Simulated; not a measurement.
Candidate structures and what became of them. [HOSi]+, drawn as [OH+]=[Si]. Multiplicity 1 throughout.

Atoms are numbered as in this geometry, which each start damages in one way:

```xyz
3

O     -0.1864    -0.0058    -0.0019
Si     1.3420     0.0274     0.0122
H     -1.1556    -0.0216    -0.0103
```
Charge +1, spin multiplicity 1.

Method: PBE/def2-TZVP, restricted.

|  | start | first stationary point | final structure | point group | ΔE (kcal/mol) |
|---|---|---|---|---|---|
| A | all coordinates scaled by 1.25 | minimum | same bonds | C∞v | 0.0 |
| B | bond O1-H3 stretched by 1.4 A | minimum | same bonds | C∞v | 0.0 |
| C | positions of O1 and Si2 exchanged | minimum | lost O–H; formed Si–H (bonds: 1 H–Si, 1 O–Si) | C∞v | 60.5 |
| D | bond O1-Si2 stretched by 0.5 A | minimum | same bonds | C∞v | 0.0 |
| E | all coordinates scaled by 0.88 | minimum | same bonds | C∞v | 0.0 |

ΔE is the electronic energy of the final structure above the lowest one found. Bonds are judged by distance (1.2 times the sum of covalent radii, 1.32 for bridging hydrogen, 1.5 where pieces are held stiffly; atoms across a flat four-ring of two O, N, S or halogen bridges, and doubly bridged s-block atoms, are not joined). These are local relaxations, not a global search.
